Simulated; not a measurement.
`O[SiH]([SiH3])[O][AlH2]` + H₂Te → `O[SiH]([SiH3])[TeH]` + `[OH][AlH2]` at 600 K and 1 bar (ligand exchange at the Si–O bond).

Isolated molecules relaxed with PBE0-D4/def2-TZVP; ΔE leaves out vibrations. CBS: MP2 limit from def2 TZ/QZ plus the TZ coupled-cluster correction, frozen cores. This one scheme is used for every species. Elements past krypton have def2 core potentials. For Te outer-core shells are correlated without core-valence functions, which leaves a few kJ/mol of doubt a bond. One conformer a species, not always the lowest.

| species | CCSD(T)/CBS energy (Eh) | H − E (kJ/mol) | S (J/(mol·K)) |
| --- | --- | --- | --- |
| `O[SiH]([SiH3])[O][AlH2]` | -974.86715 | 255.9 | 548.1 |
| H₂Te | -268.91024 | 52.9 | 255.0 |
| `O[SiH]([SiH3])[TeH]` | -924.72516 | 214.4 | 492.0 |
| `[OH][AlH2]` | -319.03157 | 103.2 | 300.4 |

H − E and S are ideal-gas, rigid-rotor, harmonic terms from PBE0-D4/def2-TZVP, for one conformer and one mirror image of each species. 1 Eh = 2625.50 kJ/mol, R = 8.31446 J/(mol·K).

By hand: ΔE, ΔH, ΔS and ΔG.

ΔE = (-924.72516) + (-319.03157) − (-974.86715) − (-268.91024) = 0.02066 Eh = 54.2 kJ/mol. Δ(H − E) = 214.4 + 103.2 − 255.9 − 52.9 = 8.8, so ΔH = 63.0 kJ/mol. ΔS = 492.0 + 300.4 − 548.1 − 255.0 = -10.7 J/(mol·K). ΔG = 63.0 − 600 × (-10.7)/1000 = 69.4 kJ/mol.

By hand: the equilibrium constant, and the temperature at which ΔG would vanish if ΔH and ΔS stayed fixed.

log₁₀ K = −ΔG/(RT ln 10) = -6.0. ΔH and −TΔS have one sign here, so there is no such temperature.

The number of gas molecules stays the same, so ΔS is small and ΔH decides. A doubt of 5 kJ/mol in ΔE shifts log₁₀ K by 0.4 here. Other conformers and mirror images would add mixing entropy, several J/(mol·K) or more a flexible species. Modes under 60 cm⁻¹, often nearly free rotors, make the harmonic entropy too high. These are equilibria of isolated gas molecules and say nothing of rates. Largest T1 diagnostic: 0.013 (customary marks: 0.02 for closed shells, 0.045 for open ones).

ΔS is within the doubt of such terms, so its sign, and with it that verdict, could turn.

Wall-clock times of runs on species here (3 to 12 atoms): PBE0-D4/def2-TZVP relaxation (4 runs), 1.4 to 55 s each; PBE0-D4/def2-TZVP vibrational analysis (4 runs), 1.5 s to 3.4 min each. They ran on 2 to 4 threads of Arm Neoverse V1 (where recorded). Some hosts were shared, so the times are rough. The program was a development build.
